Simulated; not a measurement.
The same ligand exchange along the group B, Al, Ga, In.

Gas-phase electronic energies from the program, PBE0-D4/def2-TZVP geometries. CCSD(T)/CBS is the MP2 limit (def2-TZVPP, def2-QZVPP) plus CCSD(T) − MP2 in def2-TZVPP, frozen cores. Small cases extrapolate CCSD(T) itself. DFT in def2-TZVPP. Elements past krypton have def2 core potentials. For Ga, In outer-core shells are correlated without core-valence functions, which leaves a few kJ/mol of doubt a bond. Scalar relativity is left out up to krypton. Each species was taken in one conformer, which may not be the lowest.

```
                                                reaction  PBE-D4 (eV)  B2PLYP (eV)  CCSD/CBS(def2) (eV)  ωB97X-V (eV)  CCSD(T)/CBS(def2) (eV)
                      `NB(F)S` + CH₃OH → `COB(F)S` + NH₃        -0.22        -0.25                -0.25         -0.25                   -0.26
`[NH2][Al]([F])[SH]` + CH₃OH → `C[O][Al]([F])[SH]` + NH₃        -0.41        -0.45                -0.43         -0.43                   -0.43
`[NH2][Ga]([F])[SH]` + CH₃OH → `C[O][Ga]([F])[SH]` + NH₃        -0.15        -0.16                -0.10         -0.14                   -0.12
`[NH2][In]([F])[SH]` + CH₃OH → `C[O][In]([F])[SH]` + NH₃        -0.11        -0.11                -0.08         -0.10                   -0.10
```

Largest T1 diagnostic: 0.016, for `C[O][In]([F])[SH]`.

Extrapolated directly: `NB(F)S` + CH₃OH → `COB(F)S` + NH₃.

Wall times of runs on species here (4 to 9 atoms): PBE-D4/def2-TZVPP single point (10 runs), 1.1 to 3.9 s each on 2 to 4 threads; PBE0-D4/def2-TZVP vibrational analysis (5 runs), 7.5 s to 2 min each on 2 to 4 threads, plus one NVIDIA H100 GPU for one of the runs. They ran on AMD EPYC 7R13 or Intel Xeon at 2.8 GHz (where recorded). Some hosts and some GPUs were shared with other jobs. The program was a development build.
